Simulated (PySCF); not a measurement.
These are TPSSh-D3(BJ)/def2-TZVP // PBE-D3(BJ)/def2-SVP run with PySCF values and carry that method's errors. All species are isolated molecules in the gas phase. One relaxed conformer stands for a flexible species; it need not be the lowest. 

Reference species: [Zn(N(CH3)2)(H)] (neutral, multiplicity 1).

| Item | Value |
|---|---|
| coordination number | 2 |
| mean distance from the central atom to its bonded neighbours | 1.675 Å |
| HOMO | -5.06 eV |

Changed species: [Zn(N(CH3)2)2] (0 of 2 N(CH3)2 replaced by H; the reference has 1 of 2 N(CH3)2 replaced by H).

Question: Predict the effect on the coordination number, mean distance from the central atom to its bonded neighbours and HOMO.

Answer: the coordination number hardly moves; the mean distance from the central atom to its bonded neighbours rises by 0.138 Å, to 1.813 Å; the HOMO hardly moves.
